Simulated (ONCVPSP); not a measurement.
**Scattering properties, ONCV potential for Sc (Z = 21)**

```json
{
  "Element": "scandium (Sc)",
  "Generator": "ONCVPSP 4.0.1",
  "Type": "optimised norm-conserving Vanderbilt (ONCV)",
  "Functional": "PBE",
  "Relativity": "scalar-relativistic",
  "Frozen core": "[Ne]",
  "Valence charge": "11",
  "Reference configuration": "3s2 3p6 3d1 4s2",
  "Partial waves": "3s+4s: rc 1.50 bohr, ncon 4, nbas 8, qcut 10.5 1/bohr, 2 projectors; 3p: rc 1.25 bohr, ncon 4, nbas 8, qcut 6.9 1/bohr, 2 projectors, debl 2.9 Ha; 3d: rc 1.75 bohr, ncon 4, nbas 8, qcut 7.9 1/bohr, 1 projector",
  "Local potential": "polynomial inside 1.25 bohr (lpopt 1, dvloc0 0 Ha)",
  "Core correction": "none"
}
```

The phase is arctan(r·R′/R) of the radial function R(r), unwrapped; energies in Ha, scanned from -4 to 5 Ha. A pole is an energy at which the radial function vanishes at the test radius. The pseudo phase is shifted by a multiple of π to meet the all-electron one at the reference energy, and phase errors are pseudo minus all-electron; the curves can meet again beyond the range given. Levels narrower than the energy grid can be missing from the lists of poles.

Task: For each channel, where are the poles, and over which energies does the pseudopotential scatter like the atom?

Result:

```
channel  radius (bohr)  reference energy (Ha)  poles, all-electron  poles, pseudo  unbroken range about the reference energy with phases within 0.05 rad  phase error 1 Ha above the reference energy (rad)
      s           1.52                  -0.15                -1.11          -1.11                                                        the whole range                                             -0.000
      p           1.27                  -1.24                 1.23           1.23                                                        the whole range                                             -0.000
      d           1.78                  -0.12                 0.60           0.63                                                              below 1.4                                             +0.018
```

Phases in the d channel:

```tsv
E (Ha)	all-electron	pseudo
-3.98	1.317	1.318
-3.50	1.295	1.296
-3.02	1.265	1.266
-2.54	1.224	1.226
-2.06	1.163	1.166
-1.58	1.060	1.064
-1.10	0.839	0.846
-0.62	0.163	0.173
-0.14	-1.001	-1.001
0.34	-1.450	-1.445
0.82	-1.652	-1.637
1.30	-1.821	-1.779
1.78	-2.065	-1.946
2.26	-2.644	-2.231
2.74	-3.707	-2.872
3.22	-4.225	-3.741
3.70	-4.426	-4.177
4.18	-4.530	-4.370
4.66	-4.596	-4.474
```

Run time: the ONCVPSP run behind this took 3.9 s of wall time on one thread (processor not recorded).
